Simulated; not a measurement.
Au(CO)(SMe) (C2H3AuOS). The state is a singlet with charge 0. Geometry PBE-D4/def2-SVP; atoms count from 1.

| atom | x (Å) | y (Å) | z (Å) |
| --- | --- | --- | --- |
| Au1 | -1.3158 | -0.5707 | -0.3728 |
| C2 | -1.9967 | -2.0032 | -1.4707 |
| O3 | -2.3612 | -2.8692 | -2.1366 |
| S4 | -0.5581 | 1.1407 | 0.9436 |
| C5 | 1.2746 | 1.0688 | 0.7714 |
| H6 | 1.6853 | 0.1086 | 1.1365 |
| H7 | 1.6745 | 1.8864 | 1.4019 |
| H8 | 1.5972 | 1.2387 | -0.2732 |

In the def2 sets Au takes a core potential; there is no spin–orbit coupling.

Question: Estimate the Mulliken populations from the PBE0/def2-TZVP orbitals of the program.

Answer: 
```csv
atom,charge (e),d electrons
Au1,0.27,9.37
C2,0.05,–
O3,-0.05,–
S4,-0.35,–
C5,-0.36,–
H6,0.15,–
H7,0.15,–
H8,0.15,–
```
Mulliken values depend strongly on the basis.

Question: And the Mayer bond orders between heavy atoms (over 0.3)?

Answer: Au1–C2 1.01 (1.93 Å); Au1–S4 1.02 (2.29 Å); C2–O3 2.37 (1.15 Å); S4–C5 1.02 (1.84 Å).
